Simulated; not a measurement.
Program: an electronic-structure code.

The input (input.yaml):

```yaml
crystal:
  periodic: [false, false, false]
  atoms:
    - { symbol: C, position_ang: [-0.662128, 1.243401, -0.655355] }
    - { symbol: Sb, position_ang: [1.062609, 0.779722, 0.626365] }
    - { symbol: C, position_ang: [0.576065, -1.357879, 0.769426] }
    - { symbol: O, position_ang: [1.42377, -1.102486, -0.282601] }
    - { symbol: H, position_ang: [-0.732809, 0.412234, -1.383987] }
    - { symbol: H, position_ang: [-0.495559, 2.193878, -1.197851] }
    - { symbol: H, position_ang: [-1.597752, 1.310482, -0.067003] }
    - { symbol: H, position_ang: [-0.477877, -1.623804, 0.526767] }
    - { symbol: H, position_ang: [0.992281, -1.901849, 1.647039] }
magnetization:
  spin_polarized: true
  initial_magnetization: 1
basis:
  gaussian: { orbitals: def2-SVP }
hamiltonian:
  xc: pbe
neb:
  order_check: false
  images: 5
  f_tol: 0.03
  max_iterations: 8
  spring: { min: 2.0, max: 10.0 }
  final_atoms:
    - { symbol: C, position_ang: [-0.7778916, 1.38584287, -0.7365484] }
    - { symbol: Sb, position_ang: [1.1520267, 0.31734853, -0.69727001] }
    - { symbol: C, position_ang: [0.46906555, -1.08640433, 0.63076807] }
    - { symbol: O, position_ang: [1.10262097, -2.1439756, 1.1717024] }
    - { symbol: H, position_ang: [-1.21158333, 1.33446786, -1.75380098] }
    - { symbol: H, position_ang: [-0.61769183, 2.44608649, -0.46121039] }
    - { symbol: H, position_ang: [-1.47670716, 0.92092053, -0.01430657] }
    - { symbol: H, position_ang: [2.02045105, -2.18419023, 0.83334451] }
    - { symbol: H, position_ang: [-0.57169035, -1.03639711, 1.01012137] }
  initial_path:
    images:
      - { positions_ang: [[-0.662128, 1.243401, -0.655355], [1.062609, 0.779722, 0.626365], [0.576065, -1.357879, 0.769426], [1.42377, -1.102486, -0.282601], [-0.732809, 0.412234, -1.383987], [-0.495559, 2.193878, -1.197851], [-1.597752, 1.310482, -0.067003], [-0.477877, -1.623804, 0.526767], [0.992281, -1.901849, 1.647039]] }
      - { positions_ang: [[-0.63606994, 1.22334728, -0.65460104], [1.11299732, 0.74724591, 0.52544329], [0.50451466, -1.2814068, 0.86399932], [1.29094093, -1.17285122, -0.25235739], [-0.73953209, 0.4795431, -1.45644113], [-0.52832553, 2.23668616, -1.11187083], [-1.55147153, 1.22420532, -0.03920229], [-0.35434305, -1.68698015, 0.38177968], [0.98988922, -1.81609059, 1.72605039]] }
      - { positions_ang: [[-0.61001188, 1.20329356, -0.65384708], [1.16338564, 0.71476982, 0.42452157], [0.43296432, -1.2049346, 0.95857264], [1.15811187, -1.24321644, -0.22211378], [-0.74625518, 0.54685219, -1.52889527], [-0.56109206, 2.27949431, -1.02589067], [-1.50519105, 1.13792863, -0.01140157], [-0.23080909, -1.75015629, 0.23679237], [0.98749744, -1.73033218, 1.80506179]] }
      - { positions_ang: [[-0.58395382, 1.18323983, -0.65309312], [1.21377396, 0.68229373, 0.32359986], [0.36141398, -1.1284624, 1.05314596], [1.0252828, -1.31358167, -0.19187017], [-0.75297827, 0.61416129, -1.6013494], [-0.59385859, 2.32230247, -0.9399105], [-1.45891058, 1.05165195, 0.01639914], [-0.10727514, -1.81333244, 0.09180505], [0.98510565, -1.64457377, 1.88407318]] }
      - { positions_ang: [[-0.64859975, 1.25077418, -0.68091155], [1.19319154, 0.56064533, -0.01669009], [0.39729784, -1.11444304, 0.91235333], [1.05106219, -1.59037964, 0.26265402], [-0.90584662, 0.85426348, -1.65216659], [-0.601803, 2.36356381, -0.7803438], [-1.46484277, 1.00807481, 0.0061639], [0.60196692, -1.9369517, 0.33898487], [0.46617365, -1.44184822, 1.59275591]] }
      - { positions_ang: [[-0.71324568, 1.31830852, -0.70872997], [1.17260912, 0.43899693, -0.35698005], [0.4331817, -1.10042369, 0.7715607], [1.07684158, -1.86717762, 0.71717821], [-1.05871497, 1.09436567, -1.70298379], [-0.60974741, 2.40482515, -0.62077709], [-1.47077497, 0.96449767, -0.00407133], [1.31120898, -2.06057096, 0.58616469], [-0.05275835, -1.23912266, 1.30143864]] }
      - { positions_ang: [[-0.7778916, 1.38584287, -0.7365484], [1.1520267, 0.31734853, -0.69727001], [0.46906555, -1.08640433, 0.63076807], [1.10262097, -2.1439756, 1.1717024], [-1.21158333, 1.33446786, -1.75380098], [-0.61769183, 2.44608649, -0.46121039], [-1.47670716, 0.92092053, -0.01430657], [2.02045105, -2.18419023, 0.83334451], [-0.57169035, -1.03639711, 1.01012137]] }
```

Launched with:

```bash
$ dft run input.yaml --threads 2 --pin off --max-ram 3072MiB --backend cpu --events-out ev --progress --plain --runs-dir out
```

Task: What does the program answer?

Result: The input was rejected before any iteration.

```
Error: a molecule whose nuclei and cores have a total charge of 48 cannot have a net charge of 0 together with 1 unpaired electrons
```

Timing: the PBE/def2-SVP path search behind this (9 atoms in its input) lasted 0.03 s of wall time on 2 threads of Intel Xeon at 2.6 GHz (Ice Lake), with a peak memory of 0.051 GiB. The host was shared with other jobs. The program was a development build.
